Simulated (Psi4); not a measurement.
Al₂Cl₄F₂, singlet, at a GFN2-xTB geometry (such geometries of metal compounds can be far from the true shape), with bond 4-1 at 1.25 times its length; Psi4 with HF/STO-3G.

Input for Psi4:
```
memory 2 GB

molecule mol {
0 1
Al    1.464193   -0.010430    0.005977
Al   -1.464193    0.010430   -0.005977
F     0.008244    1.158361    0.001778
Cl    2.351609   -0.020358    2.359206
Cl    2.189512   -0.012710   -1.870747
F    -0.008244   -1.158361   -0.001778
Cl   -2.189512    0.012710    1.870747
Cl   -2.174126    0.018372   -1.888560
}

set {
  basis sto-3g
  reference uhf
  stability_analysis follow
  scf_type pk
}

energy('scf')
print_variables()
```

The log (banner, timings and long lists left out):

```
   => Loading Basis Set <=

    Name: STO-3G
    Role: ORBITAL
    Keyword: BASIS

         ---------------------------------------------------------
                                   SCF
               by Justin Turney, Rob Parrish, Andy Simmonett
                          and Daniel G. A. Smith
                              UHF Reference
         ---------------------------------------------------------

  ==> Geometry <==

    Molecular point group: c1
    Full point group: C1

    Geometry (in Angstrom), charge = 0, multiplicity = 1:

       Center              X                  Y                   Z               Mass
    ------------   -----------------  -----------------  -----------------  -----------------
         AL           1.437422369996    -0.010130441895    -0.065012840880    26.981538530000
         AL          -1.490963630004     0.010729558105    -0.076966840880    26.981538530000
         F           -0.018526630004     1.158660558105    -0.069211840880    18.998403162730
         CL           2.324838369996    -0.020058441895     2.288216159120    34.968852682000
         CL           2.162741369996    -0.012410441895    -1.941736840880    34.968852682000
         F           -0.035014630004    -1.158061441895    -0.072767840880    18.998403162730
         CL          -2.216282630004     0.013009558105     1.799757159120    34.968852682000
         CL          -2.200896630004     0.018671558105    -1.959549840880    34.968852682000

  Running in c1 symmetry.

  Rotational constants: A =      0.02792  B =      0.01936  C =      0.01228 [cm^-1]
  Rotational constants: A =    837.07686  B =    580.43130  C =    368.22734 [MHz]
  Nuclear repulsion =  913.073738675978007

  Charge       = 0
  Multiplicity = 1
  Electrons    = 112
  Nalpha       = 56
  Nbeta        = 56

  ==> Algorithm <==

  SCF Algorithm Type is PK.
  DIIS enabled.
  MOM disabled.
  Fractional occupation disabled.
  Guess Type is SAD.
  Energy threshold   = 1.00e-06
  Density threshold  = 1.00e-06
  Integral threshold = 1.00e-12

  ==> Primary Basis <==

  Basis Set: STO-3G
    Blend: STO-3G
    Number of shells: 36
    Number of basis functions: 64
    Number of Cartesian functions: 64
    Spherical Harmonics?: true
    Max angular momentum: 1

  ==> Integral Setup <==

  Using in-core PK algorithm.
   Calculation information:
      Number of atoms:                   8
      Number of AO shells:              36
      Number of primitives:            108
      Number of atomic orbitals:        64
      Number of basis functions:        64

      Integral cutoff                 1.00e-12
      Number of threads:                 1

  Performing in-core PK
  Using 4328480 doubles for integral storage.
  We computed 109436 shell quartets total.
  Whereas there are 222111 unique shell quartets.

  ==> DiskJK: Disk-Based J/K Matrices <==

    J tasked:                  Yes
    K tasked:                  Yes
    wK tasked:                  No
    Schwarz Cutoff:          1E-12

  Minimum eigenvalue in the overlap matrix is 3.0655797575E-01.
  Reciprocal condition number of the overlap matrix is 1.6341123334E-01.
    Using symmetric orthogonalization.

  ==> Pre-Iterations <==

  SCF Guess: Superposition of Atomic Densities via on-the-fly atomic UHF (no occupation information).

   -------------------------
    Irrep   Nso     Nmo
   -------------------------
     A         64      64
   -------------------------
    Total      64      64
   -------------------------

  ==> Iterations <==

                        Total Energy        Delta E     RMS |[F,P]|

   @UHF iter SAD: -2489.27837762201443   -2.48928e+03   0.00000e+00
   @UHF iter   1: -2492.70004236251452   -3.42166e+00   7.60697e-03 ADIIS/DIIS
   @UHF iter   2: -2492.94381165550294   -2.43769e-01   1.55982e-03 ADIIS/DIIS
   @UHF iter   3: -2492.94971396947585   -5.90231e-03   2.41043e-04 ADIIS/DIIS
   @UHF iter   4: -2492.95007574537522   -3.61776e-04   3.45734e-05 DIIS
   @UHF iter   5: -2492.95008368016352   -7.93479e-06   6.12524e-06 DIIS
   @UHF iter   6: -2492.95008392595901   -2.45795e-07   1.40775e-06 DIIS
   @UHF iter   7: -2492.95008394085880   -1.48998e-08   2.73351e-07 DIIS
  Energy and wave function converged.

    Wavefunction stable under totally symmetric rotations.
    Lowest totally symmetric eigenvalue: 0.098852
    Lowest UHF->UHF stability eigenvalues:
       A 0.098852

    Stability analysis over.

  ==> Post-Iterations <==

   @Spin Contamination Metric:   1.421085472E-14
   @S^2 Expected:                0.000000000E+00
   @S^2 Observed:                1.421085472E-14
   @S   Expected:                0.000000000E+00
   @S   Observed:                0.000000000E+00

    Orbital Energies [Eh]
    ---------------------

    Alpha Occupied:

[...]
    Alpha Virtual:

[...]
    Beta Occupied:

[...]
    Beta Virtual:

[...]
    Final Occupation by Irrep:
              A
    DOCC [    56 ]
    SOCC [     0 ]
    NA   [    56 ]
    NB   [    56 ]

  @UHF Final Energy: -2492.95008394085880

   => Energetics <=

    Nuclear Repulsion Energy =            913.0737386759780065
    One-Electron Energy =               -5288.2971397076471476
    Two-Electron Energy =                1882.2733170908099964
    Total Energy =                      -2492.9500839408588035

  UHF NO Occupations:
  HONO-2 :   54  A 2.0000000
  HONO-1 :   55  A 2.0000000
  HONO-0 :   56  A 2.0000000
  LUNO+0 :   57  A 0.0000000
  LUNO+1 :   58  A 0.0000000
  LUNO+2 :   59  A 0.0000000
  LUNO+3 :   60  A 0.0000000

Computation Completed

Properties will be evaluated at   0.000000,   0.000000,   0.000000 [a0]

Properties computed using the SCF density matrix

 Multipole Moments:

 ------------------------------------------------------------------------------------
     Multipole            Electronic (a.u.)      Nuclear  (a.u.)        Total (a.u.)
 ------------------------------------------------------------------------------------

 L = 1.  Multiply by 2.5417464519 to convert [e a0] to [Debye]
 Dipole X            :         -0.3417796            0.0357167           -0.3060630
 Dipole Y            :          0.0035293           -0.0003997            0.0031297
 Dipole Z            :         -0.7142294            0.0947127           -0.6195167
 Magnitude           :                                                    0.6910031

 ------------------------------------------------------------------------------------

  Variable Map:
  ----------------------------------------------------------------------------
[...]
  Array Variable Map:
  ----------------------------------------------------------------------------
[...]
[...]
```
